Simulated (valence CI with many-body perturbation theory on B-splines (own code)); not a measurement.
# Ra²⁴⁺: electric-dipole lines

Computed by relativistic CI+MBPT: four valence electrons over a frozen Dirac-Fock core [Kr] 4d10 4f14, radial functions for each j: 11 s, 11 p, 10 d, 8 f, 5 g, 2 h, with the one-electron correlation potential Σ1, the two-electron term Σ2, the three-electron term Σ3, Breit, model QED; selected CI, second order for the rest, scaled by the run's own slope (own B-spline code, finite nucleus).

No measured spectrum was set against this ion. As an estimate, levels hold to about 250 cm⁻¹ or 0.2 % of their energy and the worst to 1 %, as in measured heavy ions of charge 2 to 7. The list stops below the first excitations out of the core.

Lines 1 to 8 of 8 in falling wavelength, among levels below 921660 cm⁻¹, chosen from the strongest by gf and those to the six lowest levels. Wavelengths and rates use the calculated energies, so an error of 2000 cm⁻¹ moves a line at 2217 Å by 4.4 % and its rate by three times that or more. Electric multipoles are in the length gauge, E1 and E2 with the static RPA response of the core. Weak lines are less certain than strong ones. Lines between different terms over intervals too small for the method are left out, as are lines whose strength nearly cancels. The highest levels of a list are the least certain.

Levels are named by their leading jj configuration (3d3/2^4 stands for four electrons in 3d with j = 3/2), which in mixed levels can hold well under half, so a name can repeat and another be missing.

```tsv
λ vac (Å)	Upper	Lower	A (s⁻¹)	S (a.u.)
2217	(5s 5p1/2^2 5p3/2) J=2	(5s^2 5p3/2^2) J=2	6.59e+04	1.77e-03
1511	(5s 5p1/2^2 5p3/2) J=1	(5s^2 5p3/2^2) J=0	1.44e+05	7.37e-04
927.5	(5s 5p1/2^2 5p3/2) J=1	(5s^2 5p3/2^2) J=2	2.62e+06	3.10e-03
224.9	(5s 5p1/2^2 5p3/2) J=2	(5s^2 5p1/2 5p3/2) J=2	5.69e+09	1.60e-01
215.6	(5s 5p1/2^2 5p3/2) J=2	(5s^2 5p1/2 5p3/2) J=1	6.96e+09	1.72e-01
197.1	(5s 5p1/2^2 5p3/2) J=1	(5s^2 5p1/2 5p3/2) J=2	1.90e+10	2.16e-01
190.0	(5s 5p1/2^2 5p3/2) J=1	(5s^2 5p1/2 5p3/2) J=1	4.86e+09	4.94e-02
109.8	(5s 5p1/2^2 5p3/2) J=1	(5s^2 5p1/2^2) J=0	1.61e+11	3.15e-01
```

A run of the calculation behind this took 95 s (wall time) on one thread of Arm Neoverse V2. The host was shared with other jobs.
